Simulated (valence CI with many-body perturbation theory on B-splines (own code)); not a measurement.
# Sensitivity of CI+MBPT for Au39+

Calculated by valence CI with perturbative core correlation (CI+MBPT): four valence electrons over a frozen Dirac-Fock core [Kr], a basis of 6 s, 6 p, 5 d, 5 f, 1 g functions for each j, with the one-electron correlation potential Σ1 (screened to all orders), the two-electron term Σ2, the three-electron term Σ3, Breit, model QED; selected single and double excitations, second order for the rest, scaled by the run's own slope (own B-spline code, finite nucleus).

No measured spectrum was set against this ion. As an estimate, large intervals hold to a few tenths of a per cent, small ones and those within an open d or f shell to about a per cent. Only levels of the ground parity were solved; by the run's estimate the other parity begins above the list, which can be wrong where configurations are misplaced.

The reference run has the lowest level (4d3/2^4) J=0 and an ionisation energy of 1846.44 eV. Its largest variational space holds 8681 state functions.

Levels are named by their leading jj configuration (3d3/2^4 stands for four electrons in 3d with j = 3/2), which in mixed levels can hold well under half, so a name can repeat and another be missing. Letters in brackets count levels of one name in rising energy.

Changed runs:
A. scale of Σ1 1 → 0; scale of Σ2 1 → 0; three-electron term on → off
B. Davidson tolerance 2e-05 → 0.001; cutoff of virtual states (hartree) 12482 → 6180
C. lowest core n in screening and Σ2 2 → 1
D. Davidson iteration limit 60 → 3 (bad on purpose)

Excitation energies of the reference run in cm⁻¹, and shifts in cm⁻¹:

```csv
Level,Reference,A,B,C,D
(4d3/2^3 4d5/2) J=1,176176,-2006,-3.7,-0.1,0
(4d3/2^3 4d5/2) J=4,220448,+1973,-3.7,-0.1,0
(4d3/2^3 4d5/2) J=2,225773,+407,-3.9,-0.1,0
(4d3/2^3 4d5/2) J=3,237572,+1994,-3.9,-0.2,0
(4d3/2^2 4d5/2^2) J=0 [a],383661,-3094,-7.4,-0.2,0
(4d3/2^2 4d5/2^2) J=2 [a],386730,-1903,-7.2,-0.2,0
(4d3/2^2 4d5/2^2) J=4 [a],395436,-899,-7.5,-0.2,0
(4d3/2^2 4d5/2^2) J=3 [a],399613,-313,-7.4,-0.2,0
(4d3/2^2 4d5/2^2) J=5,416333,+1937,-7.4,-0.2,0
(4d3/2^2 4d5/2^2) J=1,428882,-398,-7.5,-0.3,0
(4d3/2^2 4d5/2^2) J=6,428933,+3099,-7.4,-0.2,0
(4d3/2^2 4d5/2^2) J=3 [b],441970,+2229,-7.4,-0.3,0
Ionisation energy (eV),1846.44,-5.30,-0.0017,-3e-05,0
```

Run D: The Davidson iterations stopped at their limit.

Cost: 4 timed runs behind this needed 24 to 33 s of wall time each, on one thread of Intel Xeon 6975P-C (Granite Rapids). The hosts were shared with other jobs, which can slow a run.
